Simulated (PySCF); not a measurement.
**Inner-shell spinors of the heavy atoms in Nb(NMe)(OH)3, CH$_{6}$NNbO$_{3}$**

Geometry:
```tsv
atom	x (Å)	y (Å)	z (Å)
Nb1	0.040	-0.005	-0.994
N2	0.000	-0.002	0.753
C3	0.017	0.003	2.170
H4	0.659	-0.804	2.566
H5	0.409	0.958	2.563
H6	-0.994	-0.140	2.592
O7	1.871	0.340	-1.465
H8	2.192	0.404	-2.370
O9	-1.112	1.355	-1.669
H10	-1.651	2.029	-1.247
O11	-0.541	-1.699	-1.644
H12	-0.776	-2.520	-1.204
```

Calculated values (PySCF 2.14.0): core levels, PBE0/pcSseg-1 (x2c-TZVPall-2c with s functions decontracted on Nb), no solvent, Gaussian nuclear model, PBE0-D3(BJ)/def2-SVP geometry.

Spinor energies are not binding energies: they lack relaxation and carry the functional's self-interaction error, while the splittings of deep shells compare well with spectra.

Question: List the spinor energies −ε of Nb1 between 25 eV and 9 keV with their spin–orbit splittings (spin–orbit X2C-1e with SNSO screening).

Answer: 
```
shell  −ε (eV)  splitting (eV)
   2s   2659.1                
2p1/2   2438.2           95.60
2p3/2   2342.6                
   3s    453.9                
3p1/2    370.4           15.71
3p3/2    354.7                
3d3/2   207.42            2.85
3d5/2   204.56                
   4s    64.47                
4p1/2    40.80            2.12
4p3/2    38.68
```

The PySCF run behind this (12 atoms in its input) took 3.4 min of wall time on one thread of Arm Neoverse V1, with a peak memory of 1.4 GiB. The host was shared, so the time is rough.
